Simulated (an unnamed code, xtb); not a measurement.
## Two structures of C3H9BOSi

Structure a is a singlet given by its coordinates and structure b is `B[Si](C)(C)C=O`, a singlet. Both are isolated molecules in the gas phase, relaxed with B3LYP-D3(BJ)/def2-SVP; the shapes shown needn't be the lowest conformers.

a (Å):

```xyz
15

C    -1.9543    0.5731    1.4968
C     0.4488   -0.9862    0.1556
C     1.4648   -0.9030    1.2019
B    -0.1417   -2.1105    2.6275
O     1.2772   -1.4127    2.3246
Si   -1.2280   -1.1479    1.1959
H    -0.0075   -3.2807    2.3022
H    -0.3505   -1.9434    3.8088
H    -2.1762   -1.9146    0.3280
H    -2.8744    0.4944    2.0997
H    -1.2464    1.2057    2.0567
H    -2.2121    1.0862    0.5560
H     0.4777   -2.0091   -0.2707
H     0.6024   -0.2625   -0.6564
H     2.4168   -0.3584    1.0716
```

Close contacts (Å): C1–Si6 1.89, C2–C3 1.46, C2–Si6 1.98, C3–O5 1.25, B4–O5 1.61, B4–Si6 2.04, C1–H10 1.10, C1–H11 1.10, C1–H12 1.10, C2–H13 1.11, C2–H14 1.10, C3–H15 1.10, B4–H7 1.22, B4–H8 1.21, Si6–H9 1.50.

b (Å):

```xyz
15

C     0.7358    0.9911   -1.6801
C    -1.1209   -0.7393   -3.5432
C    -1.9819   -0.0899   -0.6888
B     0.2980   -2.1525   -0.9346
O    -3.1007   -0.4356   -0.9916
Si   -0.4303   -0.4951   -1.8078
H     0.9761   -2.0816    0.0627
H     0.0199   -3.2560   -1.3365
H     1.6630    0.8194   -2.2501
H     1.0176    1.1766   -0.6311
H     0.2603    1.9022   -2.0779
H    -0.3905   -1.2078   -4.2211
H    -1.4351    0.2210   -3.9824
H    -2.0084   -1.3888   -3.4803
H    -1.8156    0.4911    0.2671
```

Q: Which of the two would you expect CCSD(T)/def2-SVP + ΔMP2/def2-TZVPP electronic energies to favour?

A: Structure a; the calculation gives E(b) − E(a) = +18.5 kcal/mol.

Level by level:

| level | geometry | E(b) − E(a) (kcal/mol) | departure from the last row (kcal/mol) | job, with rough time for the two |
| --- | --- | --- | --- | --- |
| GFN2-xTB | GFN2-xTB | +39.4 | +20.9 | optimisation |
| HF/STO-3G | GFN2-xTB | +18.5 | 0.0 | single point, 1.5 s |
| r2SCAN-D4/def2-SVP | GFN2-xTB | +24.0 | +5.5 | single point, 12 s |
| B3LYP-D3(BJ)/def2-SVP | B3LYP-D3(BJ)/def2-SVP | +21.2 | +2.7 | optimisation, 4.1 min |
| HF/def2-SVP | B3LYP-D3(BJ)/def2-SVP | +11.2 | −7.3 | part of the CCSD(T) run |
| MP2/def2-SVP | B3LYP-D3(BJ)/def2-SVP | +22.3 | +3.8 | part of the CCSD(T) run |
| CCSD(T)/def2-SVP | B3LYP-D3(BJ)/def2-SVP | +20.7 | +2.2 | single point |
| CCSD(T)/def2-SVP + ΔMP2/def2-TZVPP | B3LYP-D3(BJ)/def2-SVP | +18.5 |  | single point, 3.1 min |

The levels shown agree on the order. The largest departure from CCSD(T)/def2-SVP + ΔMP2/def2-TZVPP is that of GFN2-xTB, 20.9 kcal/mol. The last row adds to CCSD(T) the change of the MP2 difference between the two basis sets, here −2.2 kcal/mol.

With thermal terms from frequencies at re-optimised GFN2-xTB minima (ideal gas, soft modes damped towards free rotors, one conformer each, 298.15 K, 1 atm): the zero-point term adds −1.4 kcal/mol; ΔH is +18.8 and ΔG +14.7 kcal/mol.

The correlated steps freeze 10 core orbitals. Programs: unnamed code, xtb 6.7.1; the last row on 2 threads of AMD EPYC (Zen 3) on a shared host.
